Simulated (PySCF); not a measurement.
# One change at a time: excitation energies

Theory: TDDFT wB97X-D/def2-SVPD, vertical, gas phase, core orbitals frozen in the response in PySCF. Geometries: PBE0-D3(BJ)/def2-SVP; one conformer of each isolated species. Triplets are in the Tamm–Dancoff approximation. 'Strongest' means the level of largest summed f among the lowest 10 singlets; it needn't be the same kind of state in each.

Parent: `BN(C)C`, with lowest singlet excitation energy 7.11 eV, energy of the strongest computed level 7.11 eV, S1–T1 gap 1.76 eV, HOMO energy -9.30 eV, HOMO–LUMO gap 11.40 eV, LUMO energy 2.10 eV. Its spectrum: 174 nm (f 0.288); 172 nm (f 0.006); 171 nm (f 0.000); 145 nm (f 0.000); 145 nm (f 0.055).

Question: Order the derivatives by their lowest singlet excitation, lowest first, with the shift from the parent.
A. H on B replaced by SSiH3: `CN(C)BS[SiH3]`
B. H on B replaced by nPr: `CCCBN(C)C`
C. H on B replaced by isopropenyl: `C=C(C)BN(C)C`
D. H on B replaced by 2-thienyl: `CN(C)Bc1cccs1`
E. H on B replaced by allyl: `C=CCBN(C)C`

Answer: D (shift -1.99 eV), C (shift -1.03 eV), A (shift -0.95 eV), E (shift -0.73 eV), B (shift -0.10 eV).

```tsv
change	SMILES	Δ S1 (eV)	Δ strongest (eV)	Δ S1−T1 (eV)	Δ HOMO (eV)	Δ gap (eV)	Δ LUMO (eV)
H on B replaced by nPr	CCCBN(C)C	-0.10	-0.08	-0.27	+0.27	-0.26	0.00
H on B replaced by allyl	C=CCBN(C)C	-0.73	+0.35	+0.25	+0.51	-0.80	-0.29
H on B replaced by isopropenyl	C=C(C)BN(C)C	-1.03	-1.03	+0.21	+0.57	-1.17	-0.60
H on B replaced by 2-thienyl	CN(C)Bc1cccs1	-1.99	-1.99	-0.19	+0.98	-2.34	-1.36
H on B replaced by SSiH3	CN(C)BS[SiH3]	-0.95	-0.95	-0.73	+0.68	-1.00	-0.32
```

S1 falls most with H on B replaced by 2-thienyl (-1.99 eV); all changes lower it. S1 is simply the lowest singlet of each species and needn't be the same kind of state throughout. Over these 5 changes the shifts of S1 and of the HOMO–LUMO gap correlate with r = 0.99.

Lowest levels of each derivative:
- `CCCBN(C)C`: 7.01 eV (f 0.122); 7.03 eV (f 0.173); 7.15 eV (f 0.011)
- `C=CCBN(C)C`: 6.37 eV (f 0.165); 6.90 eV (f 0.143); 7.09 eV (f 0.038)
- `C=C(C)BN(C)C`: 6.07 eV (f 0.209); 6.63 eV (f 0.013); 6.74 eV (f 0.062)
- `CN(C)Bc1cccs1`: 5.11 eV (f 0.333); 5.51 eV (f 0.067); 6.45 eV (f 0.076)
- `CN(C)BS[SiH3]`: 6.16 eV (f 0.286); 6.25 eV (f 0.025); 6.75 eV (f 0.007)


Cost: 6 timed runs behind this (TDDFT wB97X-D/def2-SVPD; inputs of 12 to 21 atoms) needed 36 s to 8.8 min of wall time each (median 2.9 min), on one thread of various Arm Neoverse and Intel Xeon processors. The hosts were shared with other jobs, which can slow a run.
